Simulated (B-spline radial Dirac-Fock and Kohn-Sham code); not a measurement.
In the model described below, an N2 (4p1/2) vacancy in thorium as Th³⁺, [Rn] 5f1, lives for 0.050 fs, which corresponds to a natural width of 13.2 eV. Out of 1000 such holes, about 0.53 decay by emitting a photon, 967 by a Coster-Kronig transition that moves the hole within the N shell, and the rest by ordinary Auger emission. The strongest X-ray line is N2-N4 at 458.6 eV, with 74 % of the radiative rate. The strongest electron group is N2-N4N7 near 57 eV, with 25 % of the non-radiative rate. The Coster-Kronig yields by final subshell (the deeper hole where both stay in the shell) are N3 0.054, N4 0.617, N5 0.134, N6 0.083, N7 0.080. Independent-particle models tend to overestimate Coster-Kronig rates.

Input of the calculation (task.json; shells as n, l, electrons):

```json
{"items": [{
  "Z": 90,
  "q": 3,
  "cfg": [[1, 0, 2], [2, 0, 2], [2, 1, 6], [3, 0, 2], [3, 1, 6], [3, 2, 10], [4, 0, 2], [4, 1, 6], [4, 2, 10], [4, 3, 14], [5, 0, 2], [5, 1, 6], [5, 2, 10], [5, 3, 1], [6, 0, 2], [6, 1, 6]],
  "A": 232,
  "rrms": 5.7848,
  "do": ["binding", "quiet", "decay"],
  "holes": ["K", "L1", "L2", "L3", "M1", "M2", "M3", "M4", "M5", "N1", "N2", "N3", "N4", "N5", "N6", "N7"]
}]}
```

Run with: `python xray_run.py task.json out`

Model: independent-particle rates on relativistic LDA orbitals of the hole state (multipoles up to L = 3, Coulomb Auger matrix elements, transition energies from Dirac-Fock). Program: a B-spline atomic structure program.
